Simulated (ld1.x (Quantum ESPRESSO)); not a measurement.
# BP86 ultrasoft dataset for Ba, fully relativistic all-electron reference.

```
Element                 : barium (Ba)
Generator               : ld1.x (Quantum ESPRESSO) 7.5
Type                    : ultrasoft
Functional              : BP86
Relativity              : fully relativistic
Frozen core             : [Kr] 4d10
Valence charge          : 10
Reference configuration : 5s2 5p6 5d0 6s1.5 6p0 (charge +0.5)
Partial waves           : 5s (bound): rcut 2.50, rcutus 2.95 bohr; 6s (bound): rcut 2.50, rcutus 2.95 bohr; 5p (bound): rcut 2.50, rcutus 2.80 bohr; 6p (bound, empty): rcut 2.50, rcutus 2.80 bohr; 5d (bound, empty): rcut 4.05, rcutus 4.45 bohr; 5d channel at 0.1 Ry: rcut 4.05, rcutus 4.45 bohr
Local potential         : all-electron potential smoothed inside 4.35 bohr (lloc = -1)
Core correction         : Bessel-smoothed model core inside 1.35 bohr
Augmentation charge     : PSQ, radius 2.25 bohr
```

Open shells are filled in proportion to 2j + 1 (rel_dist='average').

All-electron outer shells of the reference configuration (BP86, scalar-relativistic, ld1.x):

| shell | level (eV) | outermost node (bohr) | outermost maximum (bohr) |
| --- | --- | --- | --- |
| 4d | -92.49 | 0.32 | 0.70 |
| 5s | -36.48 | 0.80 | 1.47 |
| 5p | -21.51 | 0.86 | 1.67 |
| 6s | -5.50 | 1.96 | 3.95 |
| 5d | -4.57 | 1.00 | 2.46 |
| 6p | -3.15 | 2.34 | 5.01 |

Task: Is a potential produced?

Result: No. ld1.x (Quantum ESPRESSO) 7.5 stopped with "chargeps: negative rho": the spherical valence density built from the smooth waves and the augmentation charge turned negative at some radius.

Timing: the calculation behind this lasted 0.23 s of wall time on one thread (processor not recorded).
